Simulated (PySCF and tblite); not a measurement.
Values are calculated unless marked as measured or tabulated.
System: C₆H₁₁NS, numbered as in [CH3:1][NH:2]/[C:3]([CH3:4])=[CH:5]/[C:6]([CH3:7])=[S:8].

Motion: rotation about the C3–C5 bond (torsion N2–C3–C5–C6 from -180° to -17°, rising). GFN2-xTB gives an electronic barrier of 28.4 kcal/mol and a reaction energy of 3.9 kcal/mol.

**Question.** What does revPBE/pcSseg-1 + D3(BJ) give on GFN2-xTB geometries?

**Answer.** A barrier of 29.5 kcal/mol, 1.1 above the tight-binding barrier (from unrounded values), a reaction energy of 3.8 kcal/mol and, with GFN2-xTB thermal terms, ΔG‡(298 K) = 27.9 kcal/mol and k = 4.2×10⁻⁸ s⁻¹ (2 equivalent paths).

Programs: tblite and PySCF.

Run time: the run behind this (19 atoms in its input) took 2.4 min of wall time on one thread of AMD EPYC 9R14, with a peak memory of 0.74 GiB. The host was shared with other jobs, which can slow a run.
